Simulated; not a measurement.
Q: Pa2+, 89 electrons, occupied as [Hg] 5f2 6p5 6d1 7p1 (not the ground configuration). Method: Dirac Kohn-Sham, PBE, spin-unpolarised, spherical densities, point nucleus; open shells fill j = l - 1/2 first; computed with a radial shooting solver on a logarithmic mesh with Libxc functionals. Some entries of the table are withheld. Estimate them.

orbital,occ.,eigenvalue (eV),<r^2> (bohr^2),<1/r> (bohr^-1)
1s1/2,2,-112811.4,0.0002695,120.7
2s1/2,2,-20993.86,0.003980,30.41
2p1/2,2,-20231.65,0.002751,30.30
2p3/2,4,-16604.02,0.003918,22.50
3s1/2,2,-5291.337,0.02575,11.07
3p1/2,2,-4946.233,0.02317,10.96
3p3/2,4,-4112.805,0.02932,8.902
3d3/2,4,-3566.417,0.02203,8.805
3d5/2,6,-3396.454,0.02367,8.386
4s1/2,2,-1350.734,0.1198,4.739
4p1/2,2,-1196.005,0.1198,4.624
4p3/2,4,-979.9754,0.1476,3.916
4d3/2,4,-733.5582,0.1476,3.735
4d5/2,6,-693.7338,0.1566,3.588
4f5/2,6,-370.2333,0.1518,3.315
4f7/2,8,-359.9684,0.1563,3.260
5s1/2,2,-310.5175,0.5210,2.090
5p1/2,2,-251.1513,0.5689,1.977
5p3/2,4,-200.9198,0.7021,1.716
5d3/2,4,(1),0.9022,1.491
5d5/2,6,(2),0.9605,1.437
6s1/2,2,-62.3565,2.512,0.8858
6p1/2,2,-45.1610,3.125,0.7871
6p3/2,3,-36.6134,3.970,0.6845
5f5/2,2,-19.3474,2.613,0.9044
5f7/2,0,-18.5832,2.746,0.8829
6d3/2,1,-16.9314,7.772,0.4861
7s1/2,0,-16.4360,13.38,0.3664
6d5/2,0,-16.1869,8.341,0.4679
7p1/2,1,-12.4250,18.21,0.3121
7p3/2,0,-11.0325,22.10,0.2815
6f5/2,0,-5.2876,40.21,(3)
6f7/2,0,-5.2483,40.90,(4)

A: 
(1) 5d3/2 eigenvalue (eV): -114.3095
(2) 5d5/2 eigenvalue (eV): -106.9035
(3) 6f5/2 <1/r> (bohr^-1): 0.2081
(4) 6f7/2 <1/r> (bohr^-1): 0.2070

The calculation behind this took 0.2 s of wall time on one thread (processor not recorded).
